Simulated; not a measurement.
Total energies of C₃H₁₀N₂O₂W (`C[N]=[W]([OH])(=[N]C)[O]C`).

Z-matrix (Å, degrees):
```
W
O 1 1.891
N 1 1.753 2 108.7
N 1 1.752 2 108.2 3 120.4
C 1 3.050 2 18.9 3 123.3
O 1 1.917 2 112.6 3 -120.8
C 3 1.416 1 163.1 2 110.1
C 4 1.417 1 160.8 2 -124.9
H 5 1.095 1 115.2 2 -83.8
H 5 1.094 1 125.6 2 56.4
H 5 1.095 1 86.4 2 167.1
H 6 0.959 1 119.8 2 104.5
H 7 1.096 3 111.9 1 9.6
H 7 1.096 3 110.9 1 -111.1
H 7 1.096 3 110.5 1 129.7
H 8 1.096 4 110.5 1 127.9
H 8 1.096 4 110.7 1 -113.1
H 8 1.096 4 111.9 1 7.6
```

Total charge 0; spin multiplicity 1. Correlated methods include outer-core shells of W, which these sets cover unevenly. W: def2 effective core potential. Geometry: relaxed with PBE0-D4/def2-TZVP. It is one conformer, not always the lowest. Basis def2-TZVPP.

RPA on PBE orbitals: Hartree–Fock energy of these orbitals -444.56857 Eh, correlation -2.92388 Eh (frozen core).

```tsv
functional	kind	energy without D4 (Eh)	D4 term (kJ/mol)
LDA (SPW92)	LDA	-444.50326	–
PBE	GGA	-447.28204	-42.1
revPBE	GGA	-447.64426	-117.8
BLYP	GGA	-447.56212	-88.8
r2SCAN	meta-GGA	-447.51721	-11.5
B97M-V	meta-GGA with VV10	-447.61765	–
PBE0	global hybrid, 25 % exact exchange	-447.22937	-36.3
B3LYP	global hybrid, 20 %	-447.71159	-66.9
r2SCANh	meta-GGA hybrid, 10 %	-447.46417	-12.3
r2SCAN0	meta-GGA hybrid, 25 %	-447.38722	-13.5
HSE06 (plane-wave form)	screened hybrid	-447.20978	-34.2
BHLYP	global hybrid, 50 %	-447.30383	-54.0
CAM-B3LYP	range-separated hybrid	-447.45777	-37.3
LC-ωPBE	long-range corrected hybrid	-447.44811	–
ωB97X-V	range-separated hybrid GGA with VV10	-447.51163	–
ωB97M-V	range-separated hybrid meta-GGA with VV10	-447.42224	–
B2PLYP	double hybrid	-447.27916	–
PBE-QIDH	double hybrid	-447.08274	–
```

B3LYP takes the VWN-RPA correlation (the form of Gaussian; ORCA's B3LYP/G). HSE06 is the plane-wave form, built on full-range PBE exchange. The double hybrids freeze the cores in their second-order part.

LC-ωPBE has ω = 0.4 bohr⁻¹.

Wall-clock times of runs on this molecule (18 atoms): wB97M-V/def2-TZVPP single point, 5.5 s; LC-wPBE/def2-TZVPP single point, 7.5 s; wB97X-V/def2-TZVPP single point, 7.5 s; PBE0-D4/def2-TZVPP single point, 13 s; B97M-V/def2-TZVPP single point, 13 s; PBE0-D4/def2-TZVP relaxation, 63 s. They ran on one NVIDIA H100 GPU, with 4 threads of AMD EPYC 7R13. The hosts and some GPUs were shared, and the program was a development build.
